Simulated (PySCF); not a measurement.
One of the candidates below gave these computed data.

All candidates are C7H15B.

| technique | computed result |
| --- | --- |
| UV, strongest line | among the 10 lowest singlet transitions: S10 at 8.80 eV (141 nm, f = 0.031) [TDDFT wB97X-D/def2-SVPD] |
| 1H NMR | chemical shifts (computed TMS as zero) by class: 7.97 (1 H), 2.14 (1 H), 1.98 (1 H), 1.89 (1 H), 1.55 (1 H), 1.46 (1 H), 1.07 (1 H), 1.05 (3 H), 0.95 (1 H), 0.61 (3 H), 0.49 (1 H) ppm [GIAO PBE0/pcSseg-1] |
| XPS | B1s 195.5, C1s 289.7, C1s 289.7, C1s 290.1, C1s 290.2, C1s 290.2, C1s 290.3, C1s 290.4 eV [ΔSCF SCAN, pcX-2 on the ionised atom, pcseg-1 elsewhere, spin-free X2C] |
| NMR, other nuclei | isotropic shieldings of nuclei other than C and H, by class: 7 (1 B) ppm [GIAO PBE0/pcSseg-1] |
| 13C NMR | chemical shifts (computed TMS as zero) by class: 47.0 (1 C), 45.0 (1 C), 40.4 (1 C), 33.4 (1 C), 29.3 (1 C), 17.1 (1 C), 15.6 (1 C) ppm [GIAO PBE0/pcSseg-1] |
| Rotational structure | rotational constants A, B, C: 3.170, 1.508, 1.192 GHz [PBE0-D3(BJ)/def2-SVP] |
| UV, first state | lowest singlet excitation: 5.98 eV (207 nm, f = 0.000) [TDDFT wB97X-D/def2-SVPD] |

The electronic properties come from PySCF, for the isolated species, density fitting. Levels stand in brackets. Isolated species at its PBE0-D3(BJ)/def2-SVP geometry (one conformer only). NMR classes are plain means over equivalent atoms (diastereotopic ones count apart unless rotation or inversion swaps them), as if these changed places fast.

**Question.** Which candidate is it?
A. `CCB1CCCCC1`
B. `CC[C@@H]1CBC[C@@H]1C`
C. `C=C(C)CCB(C)C`
D. `CC[C@@H]1CBCCC1`

**Answer.** B. It is `CC[C@@H]1CBC[C@@H]1C`. Numbering: `[CH3:1][CH2:2][C@@H:3]1[CH2:4][BH:5][CH2:6][C@@H:7]1[CH3:8]`. 7 carbons fall into 7 classes; from least to most shielded: sp3 CH carbon [C3] (47.0 ppm), ring sp3 carbon bound to boron [C6] (45.0 ppm), sp3 CH carbon [C7] (40.4 ppm), ring sp3 carbon bound to boron [C4] (33.4 ppm), chain CH2 carbon [C2] (29.3 ppm), methyl carbon [C8] (17.1 ppm), methyl carbon [C1] (15.6 ppm). Hydrogen classes from least to most shielded: 1 H on a three-coordinate boron, B5 (7.97 ppm), 1 H on an sp3 CH carbon, C7 (2.14 ppm), 1 H on an sp3 carbon bound to boron, C4 (1.98 ppm), 1 H on an sp3 carbon bound to boron, C6 (1.89 ppm), 1 H on a chain CH2 carbon, C2 (1.55 ppm), 1 H on an sp3 CH carbon, C3 (1.46 ppm), 1 H on a chain CH2 carbon, C2 (1.07 ppm), 3 H on a methyl carbon, C1 (1.05 ppm), 1 H on an sp3 carbon bound to boron, C6 (0.95 ppm), 3 H on a methyl carbon, C8 (0.61 ppm, a mean of values up to 0.7 ppm apart in this geometry), 1 H on an sp3 carbon bound to boron, C4 (0.49 ppm). The other shieldings belong to: 7 ppm, three-coordinate boron [B5]. The core levels belong to: B1s 195.5 eV, three-coordinate boron [B5]; C1s 289.7 eV, sp3 carbon bound to boron [C4]; C1s 289.7 eV, sp3 carbon bound to boron [C6]; C1s 290.1 eV, sp3 CH carbon [C3]; C1s 290.2 eV, sp3 CH carbon [C7]; C1s 290.2 eV, chain CH2 carbon [C2]; C1s 290.3 eV, methyl carbon [C8]; C1s 290.4 eV, methyl carbon [C1]. The optimised geometry has point group C1 and is an asymmetric top.

The others, at the same levels:
- `CC[C@@H]1CBCCC1` fails: its computed 13C shifts are 39.9 (1 C), 38.2 (1 C), 35.8 (1 C), 33.2 (1 C), 30.7 (1 C), 25.6 (1 C), 13.8 (1 C) ppm, 1H shifts are 7.60 (1 H), 2.06 (1 H), 2.06 (1 H), 1.92 (1 H), 1.83 (1 H), 1.36 (1 H), 1.33 (1 H), 1.04 (1 H), 1.01 (3 H), 0.88 (1 H), 0.73 (1 H), 0.58 (1 H), 0.45 (1 H) ppm and strongest line among the 10 lowest singlet transitions is S4 at 7.97 eV (156 nm, f = 0.031) (against S10 at 8.80 eV).
- `C=C(C)CCB(C)C` fails: it has 6 carbon classes against 7; its computed 13C shifts are 156.5 (1 C), 118.2 (1 C), 38.4 (1 C), 34.2 (1 C), 24.1 (1 C), 14.1 (2 C) ppm, 1H shifts are 5.04 (1 H), 4.90 (1 H), 2.49 (2 H), 1.31 (3 H), 1.09 (2 H), 0.90 (6 H) ppm and lowest singlet excitation is 6.42 eV (193 nm, f = 0.004) (against 5.98 eV).
- `CCB1CCCCC1` fails: it has 5 carbon classes against 7; its computed 13C shifts are 30.1 (1 C), 27.7 (2 C), 26.5 (2 C), 25.4 (1 C), 9.5 (1 C) ppm, core binding energies are B1s 195.0, C1s 289.7 (×2), C1s 289.8, C1s 290.2, C1s 290.2 (×2), C1s 290.4 eV and 1H shifts are 1.53 (4 H), 1.46 (2 H), 1.14 (4 H), 1.07 (2 H), 0.99 (3 H) ppm.

Each candidate is one conformer, not necessarily the lowest. The conformers computed, where there is a choice (atom-mapped SMILES and torsion angles):
- `[CH2:1]=[C:2]([CH3:3])[CH2:4][CH2:5][B:6]([CH3:7])[CH3:8]`: C1–C2–C4–C5 120°, C2–C4–C5–B6 76°, C4–C5–B6–C7 -147°

The conformers of `CC[C@@H]1CBC[C@@H]1C`, `CC[C@@H]1CBCCC1` and `CCB1CCCCC1` aren't listed.

Time and hardware: 10 timed runs behind this (inputs of 23 atoms) took 72 s to 16 min of wall time each (median 3.2 min), on one thread of Intel Xeon at 2.5 GHz or Intel Xeon at 2.7 GHz. Among them: PBE0/pcSseg-1 NMR shielding (4 runs), 72 s to 2.5 min each; PBE0-D3(BJ)/def2-SVP geometry optimisation, 2.6 min; TDDFT wB97X-D/def2-SVPD (3 runs), 7.9 to 16 min each. Each time covers all that its run computed. The hosts were shared, so the times are rough.
